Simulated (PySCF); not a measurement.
## Ionisation energy of Ra(49+) by level of theory

Ra(49+) [Kr] 4d3 [4d3/2^3, M_J = 3/2] → Ra(50+) [Kr] 4d2 [4d3/2^2, M_J = 2], as a difference of total energies. Computed with PySCF 2.14 in an even-tempered Gaussian basis (16 s from 7.1 bohr⁻², ratio 2.8; 14 p from 9.3 bohr⁻², ratio 2.8; 9 d from 9.3 bohr⁻², ratio 2.8; 3 f from 35 bohr⁻², ratio 3), with the two-component X2C-1e Hamiltonian. Correlated levels: [Ar] 3d10 frozen; the 90 highest virtual spinors dropped. "Screened" scales the spin-orbit matrix elements by Boettger's factors to mimic the two-electron term; Breit and QED terms are absent.

```csv
method,ionisation energy (eV)
GHF (spin-free),2711.2
GMP2 (spin-free),2711.0
GHF (screened spin-orbit),2732.8
GMP2 (screened spin-orbit),2733.2
```

Breit and QED terms and the two-electron picture change are absent.

The spin-free rows relax to the high-spin LS determinant and lack the spin-orbit shift.

The labels give the starting determinants; with spin-orbit coupling the two ends relaxed to ⟨J²⟩ = 3.76, ⟨L²⟩ = 7.65, ⟨S²⟩ = 2.18 and ⟨J²⟩ = 6.01, ⟨L²⟩ = 10.19, ⟨S²⟩ = 1.65.

For comparison: 2731 ± 4 eV (theoretical estimate listed by NIST; NIST Atomic Spectra Database, ionization energies).
